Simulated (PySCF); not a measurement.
Screening by computed properties: pick the candidate that meets the target.

Each SMILES stands for a single optimised conformer of the isolated species, non-relativistic unless stated; the electronic structure was computed with PySCF and density fitting.

The conformers computed, where there is a choice (atom-mapped SMILES and torsion angles):
- `[NH2:1][SiH2:2][SiH2:3][C@@H:4]([F:5])[SiH3:6]`: N1–Si2–Si3–C4 176°, Si2–Si3–C4–F5 47°, H–N1–Si2–Si3 -49°, H–N1–Si2–Si3 173°
- `[CH3:1][NH:2][Si:3]([F:4])([SiH3:5])[SiH3:6]`: C1–N2–Si3–F4 -56°
- `[CH3:1][CH2:2][SiH2:3][SiH2:4][NH:5][CH3:6]`: C1–C2–Si3–Si4 58°, C2–Si3–Si4–N5 -105°, Si3–Si4–N5–C6 -177°

**Question.** Wanted: lowest triplet excitation (Tamm–Dancoff) above 4 eV (TDA wB97X-D/def2-SVPD) and static isotropic polarisability below 103 au (wB97X-D/def2-SVPD), at GFN2-xTB geometries. Which candidate meets both?
A. `CN[Si](F)([SiH3])[SiH3]`
B. `N[SiH2][SiH2][C@@H](F)[SiH3]`
C. `CC[SiH2][SiH2]NC`
D. `[SiH3]C1=CSN=N1`

**Answer.** C. Computed values:
```
                     species  lowest triplet excitation (Tamm–Dancoff)  static isotropic polarisability
             [SiH3]C1=CSN=N1                                   3.39 eV                          79.6 au
     CN[Si](F)([SiH3])[SiH3]                                   4.52 eV                         106.7 au
            CC[SiH2][SiH2]NC                                   5.36 eV                         101.3 au
N[SiH2][SiH2][C@@H](F)[SiH3]                                   5.57 eV                         105.2 au
```

**Question.** Wanted: electronic spatial extent ⟨r²⟩ about the centre of nuclear charge above 1360 bohr² (wB97X-D/def2-SVPD) and lowest singlet excitation above 5.7 eV (TDDFT wB97X-D/def2-SVPD), at GFN2-xTB geometries. Which candidate meets both?
A. `N[SiH2][SiH2][C@@H](F)[SiH3]`
B. `CC[SiH2][SiH2]NC`
C. `CN[Si](F)([SiH3])[SiH3]`
D. `[SiH3]C1=CSN=N1`

**Answer.** A. Computed values:
| species | electronic spatial extent ⟨r²⟩ about the centre of nuclear charge | lowest singlet excitation |
| --- | --- | --- |
| [SiH3]C1=CSN=N1 | 900 bohr² | 4.10 eV |
| CN[Si](F)([SiH3])[SiH3] | 1350 bohr² | 5.02 eV |
| CC[SiH2][SiH2]NC | 1374 bohr² | 5.60 eV |
| N[SiH2][SiH2][C@@H](F)[SiH3] | 1716 bohr² | 5.88 eV |

Run times: 4 timed runs behind this (TDDFT wB97X-D/def2-SVPD; inputs of 10 to 19 atoms) took 16 to 79 s of wall time each, on one thread of various Arm Neoverse and Intel Xeon processors (where recorded). Some hosts were shared with other jobs.
